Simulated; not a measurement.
Ionisation ladder of zinc, from Zn XXIII to Zn XXX. Each ion is in the ground configuration listed by NIST, and IE = E(next ion) - E(this ion), with E = 0 for the bare nucleus. All-electron calculation, Dirac Kohn-Sham, BLYP, spin-unpolarised, spherical densities, finite nucleus; open shells fill j = l - 1/2 first; Fermi nuclear charge, rms radius 3.9283 fm. Program: a radial shooting solver on a logarithmic mesh with Libxc functionals.

species    configuration  IE, Delta-SCF (eV)  -e(HOMO) (eV)   HOMO  <r> HOMO (bohr)  IE, NIST (eV)       kind  error (eV)
Zn XXIII    [He] 2s2 2p4              2087.2         2026.6  2p3/2            0.189           2085  semi-emp.        +2.2
Zn XXIV     [He] 2s2 2p3              2209.9         2148.2  2p3/2            0.186           2214  semi-emp.        -4.1
Zn XXV      [He] 2s2 2p2              2364.0         2300.5  2p1/2            0.180           2358  semi-emp.        +6.0
Zn XXVI     [He] 2s2 2p1              2491.8         2427.8  2p1/2            0.178           2492  semi-emp.        +0.3
Zn XXVII        [He] 2s2              2676.0         2622.8  2s1/2            0.207           2670  semi-emp.        +6.1
Zn XXVIII       [He] 2s1              2778.3         2728.6  2s1/2            0.205         2782.0     theory        -3.7
Zn XXIX             [He]             11921.0        11691.9  1s1/2           0.0499        11864.9     theory       +56.0
Zn XXX               1s1             12351.3        12147.0  1s1/2           0.0493        12388.9     theory       -37.6

Reference values: NIST Atomic Spectra Database (exp. = measured, semi-emp. = semi-empirical, theory = theoretical value adopted there). Errors are taken from the NIST values before rounding. The ionisation energy per charge of the ion left behind rises most, in proportion, at Zn XXIX ([He]), from 99.223 to 411.07 eV. Against the entries that are not theoretical the mean signed error is +0.1 % and the largest +0.3 %. Spin polarisation and multiplet splitting are left out, so open shells lie too high by an amount that depends on their filling.

Beside tabulated values, note that spin-unpolarised runs miss the spin-polarisation part of the exchange energy of open shells.

Time and hardware: 8 timed runs behind this needed 0.03 to 0.07 s of wall time each (median 0.05 s), on one thread (processor not recorded).
